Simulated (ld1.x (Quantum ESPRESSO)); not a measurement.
**Pseudopotential generation for Au (Z = 79): PAW, PBEsol, scalar-relativistic.**

| Property | Result |
| --- | --- |
| Element | gold (Au) |
| Generator | ld1.x (Quantum ESPRESSO) 7.5 |
| Type | PAW |
| Functional | PBEsol |
| Relativity | scalar-relativistic |
| Frozen core | [Kr] 4d10 |
| Valence charge | 33 |
| Reference configuration | 4f14 5s2 5p6 5d10 6s1 6p0 |
| Partial waves | 5s (bound): rcut 1.40, rcutus 1.70 bohr; 6s (bound): rcut 1.40, rcutus 1.70 bohr; 5p (bound): rcut 1.40, rcutus 1.70 bohr; 6p (bound, empty): rcut 1.40, rcutus 1.70 bohr; 5d (bound): rcut 1.15, rcutus 1.40 bohr; 5d channel at 4.85 Ry: rcut 1.15, rcutus 1.40 bohr; 4f (bound): rcut 0.70, rcutus 0.85 bohr; 4f channel at -5.6 Ry: rcut 0.70, rcutus 0.85 bohr |
| Local potential | all-electron potential smoothed inside 0.85 bohr (lloc = -2) |
| Core correction | a·sin(br)/r model core inside 0.55 bohr |
| Augmentation charge | PSQ, inside the norm-conserving radii |

All-electron outer shells of the reference configuration (PBEsol, scalar-relativistic, ld1.x):

| shell | level (eV) | outermost node (bohr) | outermost maximum (bohr) |
| --- | --- | --- | --- |
| 4p | -546.00 | 0.22 | 0.40 |
| 4d | -325.75 | 0.20 | 0.41 |
| 5s | -108.44 | 0.48 | 0.84 |
| 4f | -81.19 | – | 0.37 |
| 5p | -59.80 | 0.52 | 0.96 |
| 5d | -6.90 | 0.56 | 1.21 |
| 6s | -5.80 | 1.11 | 2.32 |
| 6p | -0.70 | 1.32 | 3.55 |

(1) Does the generator finish with these settings?

Answers

(1) No. ld1.x (Quantum ESPRESSO) 7.5 stopped with "compute_chi: chi too large beyond r_c": the function χ = (ε − T − V_loc)φ does not vanish beyond the cutoff radius.

Run time: the run behind this lasted 0.17 s of wall time on one thread (processor not recorded).
